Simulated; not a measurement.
PBE against PBE0 for H6O2Si2 (SMILES O[SiH2][SiH2]O), multiplicity 1. Each level is taken at its own relaxed geometries (where no basis is named, def2-TZVP; correlated levels with the program's default frozen cores; DFT functionals carry a dispersion term only where D3 is named).

The structure compared is the lowest at PBE0 among those that both levels reach and that pass the checks made (modes over 15 cm⁻¹, clear bonding, no singlet with degenerate open orbitals and, where defined, T1 under 0.022 for singlets or 0.03 for open shells and <S²> within 0.1 of the pure value). Its geometry at PBE0:

```xyz
10

O     -1.6035     1.0289    -1.0009
Si    -1.1666     0.1061     0.2996
Si     1.1655    -0.0991     0.3061
O      1.6070    -1.0515    -0.9714
H     -2.5399     1.1378    -1.1726
H     -1.8225    -1.2335     0.2552
H     -1.5874     0.7463     1.5827
H      1.5817    -0.7096     1.6050
H      1.8218     1.2392     0.2332
H      2.5439    -1.1644    -1.1371
```
Charge 0, spin multiplicity 1.

At PBE another end (same bonds; that end against this one: another conformation, H–O–Si–Si torsions 51° against 175°; C2) lies 0.4 kcal/mol lower; it is left out because the other level gives no like end that passes the checks.

```json
[
 {"quantity": "O[SiH2][SiH2]O (C2) above O[SiH2][SiH2]O (C2) [another conformation, O–Si–Si–O torsions 168° against 70°] (kcal/mol)", "PBE": "-0.1", "PBE0": "0.3", "MP2": "0.7", "PBE − PBE0": "-0.4"},
 {"quantity": "mean O–H bond (Å)", "PBE": "0.970", "PBE0": "0.958", "MP2": "0.963", "PBE − PBE0": "+0.011"},
 {"quantity": "mean O–Si bond (Å)", "PBE": "1.672", "PBE0": "1.653", "MP2": "1.660", "PBE − PBE0": "+0.019"},
 {"quantity": "mean Si–H bond (Å)", "PBE": "1.503", "PBE0": "1.493", "MP2": "1.485", "PBE − PBE0": "+0.010"},
 {"quantity": "mean Si–Si bond (Å)", "PBE": "2.350", "PBE0": "2.341", "MP2": "2.345", "PBE − PBE0": "+0.009"},
 {"quantity": "highest mode (cm⁻¹)", "PBE": "3755", "PBE0": "3919", "MP2": "3872", "PBE − PBE0": "-163"},
 {"quantity": "harmonic zero-point energy (kcal/mol)", "PBE": "37.57", "PBE0": "38.96", "MP2": "39.59", "PBE − PBE0": "-1.39"}
]
```

Energy differences are electronic, without zero-point terms. The ab initio and DFT runs are restricted. MP2 started from a stationary point reached with PBE0/def2-TZVP. Only some starts were tried; other isomers or loose complexes may lie lower. Modes are matched by rank, not by symmetry. 

PBE0 is itself an approximate functional, so these are differences between two approximations. Differences are taken before rounding.
Bonds are judged by distance (1.2 times the sum of covalent radii, 1.32 for bridging hydrogen, 1.5 where pieces are held stiffly; atoms across a flat four-ring of two O, N, S or halogen bridges, and doubly bridged s-block atoms, are not joined).
